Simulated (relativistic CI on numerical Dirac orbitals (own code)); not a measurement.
**Fl XLV: q coefficients and field-shift factors**

Method of calculation: Dirac-Coulomb-Breit CI, separate exchange-only KLI orbitals for each configuration, derivatives by finite differences, unscaled Slater integrals, QED left out (own radial code, finite nucleus).

Configuration list (outside the closed core [Kr] 4d10 4f14 5s2): 5p6.5d2, 5p6.5d.5f, 5p5.5d3, 5p6.5f2, 5p4.5d4, 5p6.5d.6s, 5p6.5f.6s, 5p6.5d.6p. Levels of other configurations are missing.

With x = (α/α₀)² − 1 an excitation energy changes as ω = ω₀ + qx; K = 2q/ω₀ is the relative enhancement. Terms are leading LS components, so labels can repeat. The field-shift factor is F = δν/δ⟨r²⟩ for the transition from the lowest level.

Lowest level 5p6.5d2 3F_2.

| Level | ω₀ (cm⁻¹) | q (cm⁻¹) | K | F (GHz/fm²) |
| --- | --- | --- | --- | --- |
| 5p6.5d2 3P_0 | 59853 | 6444 | 0.215 | 0.766 |
| 5p6.5d2 3F_3 | 362620 | 380500 | 2.1 | 160 |
| 5p6.5d2 3P_2 | 389041 | 380900 | 1.96 | 162 |
| 5p6.5d2 3P_1 | 399051 | 382400 | 1.92 | 162 |
| 5p6.5d2 1G_4 | 404012 | 381400 | 1.89 | 165 |
| 5p6.5d2 3F_4 | 747791 | 760700 | 2.03 | 322 |
| 5p6.5d2 1D_2 | 767063 | 762100 | 1.99 | 329 |
| 5p6.5d2 1S_0 | 823634 | 761500 | 1.85 | 332 |
| 5p5.5d3 3D°_2 | 1413199 | 101300 | 0.143 | 346 |
| 5p5.5d3 5D°_1 | 1432301 | 110800 | 0.155 | 351 |
| 5p5.5d3 3P°_0 | 1437134 | 99990 | 0.139 | 348 |
| 5p5.5d3 3F°_3 | 1450647 | 99890 | 0.138 | 348 |
| 5p5.5d3 5F°_3 | 1740410 | 475800 | 0.547 | 512 |

At this charge energies of transitions that change n are usually good to better than 1 %, and those within a shell (Δn = 0) to a few per cent.
